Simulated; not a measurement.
Values are calculated unless marked as measured or tabulated.
Orbital eigenvalues (eV) of the protactinium ion Pa86+, [He] 2s2 2p1, at several levels of relativity; Dirac values are averaged over j with weights 2j + 1. Spin-unpolarised spherical Kohn-Sham, PBE, point nucleus unless stated (finite: rms radius 5.6995 fm), a radial shooting solver on a logarithmic mesh with Libxc functionals. A level marked "c x" has the speed of light scaled by that factor and shares open shells by 2j + 1; other Dirac levels either fill j = l - 1/2 first or share by 2j + 1.

shell  non-rel.  scalar-rel., finite nucleus  Dirac, 2j+1 shares  Dirac, c x 0.85  change of magnitude, last against first (%)
1s      -108980                      -124330             -124430          -133690                                       +22.67
2s       -26322                       -31026              -31042           -33931                                       +28.91
2p       -26078                       -27685              -28023           -29115                                       +11.65

Run times: 4 timed runs behind this took 0.03 to 0.05 s of wall time each, on one thread (processor not recorded).
